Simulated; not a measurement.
`C[O][Sn][Cl]` and `C[S][Sn][Cl]` differ in one element.

PBE0-D4/def2-TZVP geometries, multiplicity 1. Each molecule was computed in one conformer, which needn't be the lowest.

Elements past krypton have def2 core potentials.

```
                                          property  `C[O][Sn][Cl]`
  size of the dipole moment (B3LYP/def2-TZVPP) / D            1.87
    size of the dipole moment (PBE/def2-TZVPP) / D            1.73
               HOMO energy (B3LYP/def2-TZVPP) / eV           -7.66
size of the dipole moment (ωB97M-V/def2-TZVPP) / D            1.90
                 LUMO energy (PBE/def2-TZVPP) / eV           -3.11
             HOMO energy (ωB97M-V/def2-TZVPP) / eV           -9.98
```

(1) What does the change do to each property? (Best estimate.)

## Answers

(1) The calculation gave: 
```json
{"property": "size of the dipole moment (B3LYP/def2-TZVPP) / D", "`C[S][Sn][Cl]`": "1.17", "shift": "-0.70"}
{"property": "size of the dipole moment (PBE/def2-TZVPP) / D", "`C[S][Sn][Cl]`": "1.04", "shift": "-0.69"}
{"property": "HOMO energy (B3LYP/def2-TZVPP) / eV", "`C[S][Sn][Cl]`": "-7.02", "shift": "0.64"}
{"property": "size of the dipole moment (ωB97M-V/def2-TZVPP) / D", "`C[S][Sn][Cl]`": "1.18", "shift": "-0.72"}
{"property": "LUMO energy (PBE/def2-TZVPP) / eV", "`C[S][Sn][Cl]`": "-3.20", "shift": "-0.09"}
{"property": "HOMO energy (ωB97M-V/def2-TZVPP) / eV", "`C[S][Sn][Cl]`": "-9.23", "shift": "0.75"}
```

With PBE0 the HOMO rises by 0.62 eV and the LUMO falls by 0.10 eV, so the gap narrows by about 0.72 eV. PBE moves the HOMO by 0.46 eV and ωB97M-V by 0.75 eV. Dipoles are sizes alone; their direction can turn.

B3LYP here is the variant with VWN-RPA as its local correlation; programs differ in this.

Wall-clock times of runs on species here (7 atoms): PBE0-D4/def2-TZVPP single point (2 runs), 2 to 7.5 s each on 2 to 4 threads; B97M-V/def2-TZVPP single point (2 runs), 5.5 to 15 s each on 2 to 4 threads; wB97M-V/def2-TZVPP single point (2 runs), 7 to 21 s each on 2 to 4 threads; PBE0-D4/def2-TZVP relaxation (2 runs), 21 to 57 s each on 2 to 4 threads; PBE0-D4/def2-TZVP vibrational analysis, 77 s on 4 threads. The processor was Intel Xeon Platinum 8259CL (where recorded). Some hosts were shared, so the times are rough. The program was a development build.
